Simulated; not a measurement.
Minus the highest occupied eigenvalue as an estimate of the ionisation energy, Pt60+ to Pt77+. The LB94 potential has the -1/r tail that LDA and GGA lack but no energy functional. All-electron calculation, scalar-relativistic Kohn-Sham, LB94 model potential, spin-polarised, spherical densities, finite nucleus; open shells are filled with parallel spins first (spin-orbit coupling, left out, can overturn this in heavy ions); Fermi nuclear charge, rms radius 5.427 fm. Program: a radial shooting solver on a logarithmic mesh with Libxc functionals.

species  configuration     HOMO  -e(HOMO) (eV)  <r> (bohr)  IE, NIST (eV)    kind
Pt60+             [Ar]       3p         6644.0       0.174           6517  theory
Pt61+     [Ne] 3s2 3p5  3p down         6776.6       0.173           6646  theory
Pt62+     [Ne] 3s2 3p4  3p down         6909.7       0.172           6787  theory
Pt63+     [Ne] 3s2 3p3    3p up         7063.9       0.171           6918  theory
Pt64+     [Ne] 3s2 3p2    3p up         7199.4       0.170           7512  theory
Pt65+     [Ne] 3s2 3p1    3p up         7335.2       0.169           7660  theory
Pt66+         [Ne] 3s2       3s         7995.3       0.171           7960  theory
Pt67+         [Ne] 3s1    3s up         8137.2       0.171           8100  theory
Pt68+             [Ne]       2p        18007.7      0.0640          17540  theory
Pt69+     [He] 2s2 2p5  2p down        18365.1      0.0636          17890  theory
Pt70+     [He] 2s2 2p4  2p down        18720.2      0.0632          18280  theory
Pt71+     [He] 2s2 2p3    2p up        19163.1      0.0628          18630  theory
Pt72+     [He] 2s2 2p2    2p up        19530.4      0.0625          20840  theory
Pt73+     [He] 2s2 2p1    2p up        19895.2      0.0621          21280  theory
Pt74+         [He] 2s2       2s          21889      0.0695          21840  theory
Pt75+         [He] 2s1    2s up          22244      0.0692        22205.7  theory
Pt76+             [He]       1s          89114      0.0171        88955.1  theory
Pt77+              1s1    1s up          90630      0.0170        90659.8  theory

Reference values: NIST Atomic Spectra Database (exp. = measured, semi-emp. = semi-empirical, theory = theoretical value adopted there). Open shells are spherical and high-spin; term and fine-structure splittings are not resolved. Spin-orbit splitting is averaged out at the scalar-relativistic level.

Run times: 18 timed runs behind this needed 0.04 to 0.17 s of wall time each (median 0.12 s), on one thread (processor not recorded).
